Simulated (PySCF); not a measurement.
Isomers of C4H12SSi2.

All values: PBE0/pcSseg-1 (PySCF) at GFN2-xTB geometries, gas phase, one conformer each.

**Question.** Rank by the highest IAO charge on any atom, lowest value first.
A. `[CH2:1]=[C:2]([S:3][CH3:4])[Si@H:5]([CH3:6])[SiH3:7]` with C1–C2–S3–C4 3°, C1–C2–Si5–C6 14°
B. `[SiH3:1][C:2]1([SiH3:3])[CH2:4][CH2:5][S:6][CH2:7]1` with Si1–C2–C4–C5 68°, C2–C4–C5–S6 33°, C4–C5–S6–C7 -7°, C5–S6–C7–C2 -22°
C. `[CH3:1][C:2](=[S:3])[SiH2:4][CH2:5][CH2:6][SiH3:7]` with C1–C2–Si4–C5 -80°, C2–Si4–C5–C6 -59°, Si4–C5–C6–Si7 180°
D. `[CH3:1][S:2][Si:3]1([CH3:4])[CH2:5][SiH2:6][CH2:7]1` with C1–S2–Si3–C4 179°
E. `[CH3:1][CH2:2]/[CH:3]=[CH:4]\[SiH2:5][S:6][SiH3:7]` with C1–C2–C3–C4 -109°, C3–C4–Si5–S6 177°, C4–Si5–S6–Si7 66°
F. `[CH2:1]=[CH:2][CH2:3][CH2:4][SiH2:5][SiH2:6][SH:7]` with C1–C2–C3–C4 116°, C2–C3–C4–Si5 180°, C3–C4–Si5–Si6 177°, C4–Si5–Si6–S7 60°, Si5–Si6–S7–H 180°

**Answer.** F (+0.464 e), B (+0.587 e), A (+0.624 e), E (+0.677 e), C (+0.745 e), D (+0.975 e).

**Question.** Rank by LUMO energy, lowest first.
A. `[CH2:1]=[CH:2][CH2:3][CH2:4][SiH2:5][SiH2:6][SH:7]` with C1–C2–C3–C4 116°, C2–C3–C4–Si5 180°, C3–C4–Si5–Si6 177°, C4–Si5–Si6–S7 60°, Si5–Si6–S7–H 180°
B. `[CH3:1][S:2][Si:3]1([CH3:4])[CH2:5][SiH2:6][CH2:7]1` with C1–S2–Si3–C4 179°
C. `[CH2:1]=[C:2]([S:3][CH3:4])[Si@H:5]([CH3:6])[SiH3:7]` with C1–C2–S3–C4 3°, C1–C2–Si5–C6 14°
D. `[CH3:1][C:2](=[S:3])[SiH2:4][CH2:5][CH2:6][SiH3:7]` with C1–C2–Si4–C5 -80°, C2–Si4–C5–C6 -59°, Si4–C5–C6–Si7 180°
E. `[SiH3:1][C:2]1([SiH3:3])[CH2:4][CH2:5][S:6][CH2:7]1` with Si1–C2–C4–C5 68°, C2–C4–C5–S6 33°, C4–C5–S6–C7 -7°, C5–S6–C7–C2 -22°
F. `[CH3:1][CH2:2]/[CH:3]=[CH:4]\[SiH2:5][S:6][SiH3:7]` with C1–C2–C3–C4 -109°, C3–C4–Si5–S6 177°, C4–Si5–S6–Si7 66°

**Answer.** D (-2.37 eV), F (-0.59 eV), A (-0.43 eV), C (-0.24 eV), E (0.19 eV), B (0.36 eV).

**Question.** Rank by the highest Hirshfeld charge on any atom, lowest value first.
A. `[CH3:1][C:2](=[S:3])[SiH2:4][CH2:5][CH2:6][SiH3:7]` with C1–C2–Si4–C5 -80°, C2–Si4–C5–C6 -59°, Si4–C5–C6–Si7 180°
B. `[CH3:1][S:2][Si:3]1([CH3:4])[CH2:5][SiH2:6][CH2:7]1` with C1–S2–Si3–C4 179°
C. `[CH2:1]=[CH:2][CH2:3][CH2:4][SiH2:5][SiH2:6][SH:7]` with C1–C2–C3–C4 116°, C2–C3–C4–Si5 180°, C3–C4–Si5–Si6 177°, C4–Si5–Si6–S7 60°, Si5–Si6–S7–H 180°
D. `[CH2:1]=[C:2]([S:3][CH3:4])[Si@H:5]([CH3:6])[SiH3:7]` with C1–C2–S3–C4 3°, C1–C2–Si5–C6 14°
E. `[CH3:1][CH2:2]/[CH:3]=[CH:4]\[SiH2:5][S:6][SiH3:7]` with C1–C2–C3–C4 -109°, C3–C4–Si5–S6 177°, C4–Si5–S6–Si7 66°

**Answer.** C (+0.256 e), D (+0.272 e), E (+0.309 e), A (+0.331 e), B (+0.370 e).

All values together:

| SMILES | μ (D) | HOMO (eV) | LUMO (eV) | lowest IAO charge (e) | highest IAO charge (e) | lowest Hirshfeld charge (e) | highest Hirshfeld charge (e) |
| --- | --- | --- | --- | --- | --- | --- | --- |
| CS[Si]1(C)C[SiH2]C1 | 1.31 | -6.62 | 0.36 | -0.846 (C) | +0.975 (Si) | -0.263 (C) | +0.370 (Si) |
| [SiH3]C1([SiH3])CCSC1 | 1.57 | -6.30 | 0.19 | -0.475 (C) | +0.587 (Si) | -0.145 (C) | +0.307 (Si) |
| C=C(SC)[Si@H](C)[SiH3] | 1.68 | -6.30 | -0.24 | -0.700 (C) | +0.624 (Si) | -0.208 (C) | +0.272 (Si) |
| CC/C=C\[SiH2]S[SiH3] | 2.68 | -7.17 | -0.59 | -0.461 (C) | +0.677 (Si) | -0.190 (S) | +0.309 (Si) |
| CC(=S)[SiH2]CC[SiH3] | 2.23 | -6.22 | -2.37 | -0.525 (C) | +0.745 (Si) | -0.156 (C) | +0.331 (Si) |
| C=CCC[SiH2][SiH2]S | 1.30 | -7.19 | -0.43 | -0.515 (C) | +0.464 (Si) | -0.164 (S) | +0.256 (Si) |

Conformers: `[CH3:1][S:2][Si:3]1([CH3:4])[CH2:5][SiH2:6][CH2:7]1` with C1–S2–Si3–C4 179°; `[SiH3:1][C:2]1([SiH3:3])[CH2:4][CH2:5][S:6][CH2:7]1` with Si1–C2–C4–C5 68°, C2–C4–C5–S6 33°, C4–C5–S6–C7 -7°, C5–S6–C7–C2 -22°; `[CH2:1]=[C:2]([S:3][CH3:4])[Si@H:5]([CH3:6])[SiH3:7]` with C1–C2–S3–C4 3°, C1–C2–Si5–C6 14°; `[CH3:1][CH2:2]/[CH:3]=[CH:4]\[SiH2:5][S:6][SiH3:7]` with C1–C2–C3–C4 -109°, C3–C4–Si5–S6 177°, C4–Si5–S6–Si7 66°; `[CH3:1][C:2](=[S:3])[SiH2:4][CH2:5][CH2:6][SiH3:7]` with C1–C2–Si4–C5 -80°, C2–Si4–C5–C6 -59°, Si4–C5–C6–Si7 180°; `[CH2:1]=[CH:2][CH2:3][CH2:4][SiH2:5][SiH2:6][SH:7]` with C1–C2–C3–C4 116°, C2–C3–C4–Si5 180°, C3–C4–Si5–Si6 177°, C4–Si5–Si6–S7 60°, Si5–Si6–S7–H 180°.

Time and hardware: 6 timed runs behind this (PBE0/pcSseg-1 NMR shielding; inputs of 19 atoms) took 37 s to 2 min of wall time each (median 76 s), on one thread of various Arm Neoverse and Intel Xeon processors. The hosts were shared, so the times are rough.
